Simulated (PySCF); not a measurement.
C4H6F2, singlet, at a GFN2-xTB geometry; M062X/3-21G in PySCF.

Starting point, a job that works:

Here is a job for PySCF.
```python
from pyscf import gto, scf, dft

mol = gto.Mole()
mol.atom = '''
    C     1.66464376    0.07596798    0.76667042
    C     0.67483047    0.39107029   -0.04264446
    F     0.65355063    1.58505111   -0.68109376
    C    -0.54017171   -0.42977971   -0.38046721
    C    -1.79714813    0.13679934    0.27095397
    F    -0.34428284   -1.72508535    0.04759314
    H     1.67162151   -0.87393885    1.26621127
    H     2.48420585    0.75004782    0.93582920
    H    -0.65597881   -0.47869059   -1.47275106
    H    -1.68395096    0.13171039    1.35261424
    H    -1.95406054    1.15631962   -0.06958928
    H    -2.65817333   -0.46948776    0.00211467
'''
mol.basis = '3-21g'
mol.verbose = 3
mol.build()

mf = dft.RKS(mol)
mf.xc = 'm062x'
mf.kernel()
mf.analyze()
```

It converges to -353.60458 Eh.

Edit:
```diff
 mol.basis = '3-21g'
+mol.max_memory = 4
 mol.build()
```

Task: What happens when this is run?

Result: max_memory was typed in GB, but PySCF reads MB. The program accepts it and gives the same energy as the correct input, -353.60458 Eh, so here the slip does no harm.

Edit:
```diff
-    H    -1.68395096    0.13171039    1.35261424
+H    -1.76318898    0.13527265    0.59545205
```

Task: What does the program do after this edit?

Result: Atom 10 was placed far too close to atom 5. The run ends without an error, but with the wrong result: -350.66302 Eh against -353.60458 Eh for the correct input (2.94 Eh). Signs: nuclear repulsion 251.62 Eh in place of 243.66 Eh.

Edit:
```diff
 mf = dft.RKS(mol)
-mf.xc = 'm062x'
+mf.xc = 'm026x'
 mf.kernel()
```

Task: What does the program do after this edit?

Result: The functional is misspelt as m026x. The run stops with an error: `KeyError: "LibXCFunctional: name 'M026X' not found."`.

Edit:
```diff
 mf = dft.RKS(mol)
-mf.xc = 'm062x'
+mf0 = mf
+mf = mf0.density_fit(auxbasis='def2-universal-jkfit')
+mf0.xc = 'm062x'
 mf.kernel()
```

Task: What happens when this is run?

Result: xc was set on the first object after density_fit() had made a second one. The run ends without an error, but with the wrong result: -351.05119 Eh against -353.60458 Eh for the correct input (2.55 Eh). Signs: functional in use LDA,VWN in place of m062x.
